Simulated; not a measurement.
Consider the formal exchange of groups at the Al–H bond: `C[CH](C)[AlH][NH2]` + `C#CCCCC` → `C[CH2][Al]([NH2])[CH](C)C` + `C#CCC`.

Program: an electronic-structure code. Geometries: PBE0-D4/def2-TZVP. ΔE: electronic, gas phase. CCSD(T)/CBS is the MP2 limit (def2-TZVPP, def2-QZVPP) plus CCSD(T) − MP2 in def2-TZVPP, frozen cores. Functionals use def2-TZVPP. Each species was taken in one conformer, which may not be the lowest.

`C[CH](C)[AlH][NH2]`:

```xyz
15

C     1.002   -1.112   -0.288
C     0.055   -0.005   -0.746
C    -1.259   -0.586   -1.274
Al   -0.267    1.363    0.632
N     0.576    1.258    2.185
H     0.586   -1.672    0.555
H     1.189   -1.838   -1.090
H     1.973   -0.721    0.029
H     0.535    0.525   -1.582
H    -1.792   -1.146   -0.498
H    -1.939    0.189   -1.639
H    -1.084   -1.284   -2.102
H    -1.271    2.580    0.436
H     0.466    1.912    2.943
H     1.232    0.538    2.441
```

`C#CCCCC`:

```xyz
16

C     0.442   -2.874    1.064
C    -0.349   -2.037    0.724
C    -1.289   -1.016    0.292
C    -0.641    0.083   -0.552
C     0.401    0.890    0.201
C     1.042    1.966   -0.658
H     1.137   -3.619    1.371
H    -2.092   -1.496   -0.277
H    -1.761   -0.571    1.176
H    -1.433    0.749   -0.912
H    -0.186   -0.370   -1.438
H     1.170    0.212    0.584
H    -0.066    1.349    1.081
H     1.545    1.528   -1.525
H     0.295    2.671   -1.034
H     1.785    2.536   -0.097
```

`C[CH2][Al]([NH2])[CH](C)C`:

```xyz
21

C    -2.110   -2.278   -0.023
C    -0.707   -1.676   -0.100
Al   -0.593    0.263    0.191
N    -2.095    1.135    0.559
C     1.103    1.264    0.073
C     2.179    0.664    0.979
C     1.603    1.330   -1.372
H    -2.778   -1.838   -0.768
H    -2.110   -3.360   -0.191
H    -2.568   -2.106    0.955
H    -0.047   -2.169    0.627
H    -0.253   -1.904   -1.074
H    -2.163    2.125    0.732
H    -3.007    0.712    0.623
H     0.907    2.291    0.410
H     2.394   -0.377    0.713
H     3.126    1.213    0.895
H     1.891    0.676    2.035
H     0.891    1.826   -2.039
H     1.788    0.330   -1.780
H     2.551    1.879   -1.444
```

`C#CCC`:

```xyz
10

C    -2.261    0.250   -0.253
C    -1.068    0.277   -0.386
C     0.379    0.295   -0.522
C     1.091   -0.420    0.623
H    -3.319    0.229   -0.142
H     0.650   -0.167   -1.477
H     0.715    1.335   -0.580
H     2.173   -0.382    0.481
H     0.853    0.049    1.580
H     0.786   -1.466    0.676
```

CCSD(T)/CBS gives -21.8 kJ/mol.

**Question.** Another level gave -21.5 kJ/mol. Which?
A. revPBE/def2-TZVPP
B. B97M-V/def2-TZVPP
C. MP2/def2-TZVPP
D. r2SCAN-D4/def2-TZVPP

**Answer.** C. MP2/def2-TZVPP -21.5, r2SCAN-D4 -25.7, revPBE -29.8, B97M-V -13.0 kJ/mol.

Largest T1 diagnostic among the species: 0.011.

At CCSD(T), def2-SVP lies +11.0 kJ/mol from the extrapolated value and def2-TZVPP +0.6 kJ/mol. In def2-TZVPP, CCSD(T) changes the Hartree–Fock value by −5.1 kJ/mol (the triples alone add −0.7 kJ/mol) and MP2 changes it by −5.4 kJ/mol. Leaving LDA and LC-ωPBE aside and taking each functional with its dispersion term where it has one, the values, not all of them listed here, spread over 13.7 kJ/mol, from BLYP-D4 to B97M-V. LDA lies +9.6 kJ/mol from PBE without D4.

CCSD(T)/CBS has its own doubt, a few kJ/mol and more with outer-core shells, so smaller differences from it don't rank the levels.

Wall-clock times of runs on species here (10 to 21 atoms): BLYP-D4/def2-TZVPP single point (4 runs), 1.2 to 14 s each on 2 to 4 threads, plus one NVIDIA H100 GPU for 3 of the runs; r2SCAN-D4/def2-TZVPP single point (4 runs), 2.7 to 12 s each on 2 to 4 threads, plus one NVIDIA H100 GPU for 3 of the runs; CCSD(T)/def2-SVP single point (4 runs), 1.6 to 20 s each on 2 to 4 threads, plus one NVIDIA H100 GPU for 2 of the runs; B97M-V/def2-TZVPP single point (4 runs), 3.6 to 19 s each on 2 to 4 threads, plus one NVIDIA H100 GPU for 3 of the runs; PBE0-D4/def2-TZVP relaxation (4 runs), 8.5 to 37 s each on 2 to 4 threads, plus one NVIDIA H100 GPU for 3 of the runs; PBE0-D4/def2-TZVP vibrational analysis (3 runs), 62 s to 3.3 min each on 2 to 4 threads, plus one NVIDIA H100 GPU for 2 of the runs. They ran on AMD EPYC 7R13 or Arm Neoverse V1 (where recorded). Some hosts and some GPUs were shared with other jobs. The program was a development build.
